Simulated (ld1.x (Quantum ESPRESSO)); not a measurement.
## Building the TM potential for Tb (LDA (PZ), scalar-relativistic).

Tb (Z = 65), norm-conserving Troullier–Martins (Kleinman–Bylander form), made with ld1.x (Quantum ESPRESSO) 7.5 (LDA (PZ), scalar-relativistic). Core [Kr] 4d10 5s2, reference 4f9 5p6 5d0 6s1 6p1. Waves: 5p (bound): rc 1.95 bohr; 5d (bound, empty): rc 3.35 bohr; 4f (bound): rc 0.70 bohr; 6s (bound): rc 3.20 bohr. Local part: the s channel. Core correction: Bessel-smoothed model core, default radius (core density twice the valence density).

Occupied shells without a wave of their own: 6p. They enter only through the test configuration that unscreens the potential, and ld1.x also counts them in the model core charge.

All-electron outer shells of the reference configuration (LDA (PZ), scalar-relativistic, ld1.x):

| shell | level (eV) | outermost node (bohr) | outermost maximum (bohr) |
| --- | --- | --- | --- |
| 4d | -148.18 | 0.26 | 0.55 |
| 5s | -49.07 | 0.64 | 1.18 |
| 5p | -26.38 | 0.69 | 1.35 |
| 6s | -4.67 | 1.60 | 3.36 |
| 4f | -4.65 | – | 0.56 |
| 5d | -2.52 | 0.78 | 2.09 |
| 6p | -1.85 | 1.94 | 4.66 |

(1) Does this generation succeed?

## Answers

(1) No. ld1.x (Quantum ESPRESSO) 7.5 stopped with "run_pseudo: Errors in PS-KS equation": the pseudo-atom solver did not find the valence states with the expected number of nodes, which is the usual sign of a ghost state. Before that it printed "Warning: n=4, l=3 expected 0 nodes, found 1".

Timing: the run behind this lasted 0.83 s of wall time on one thread (processor not recorded).
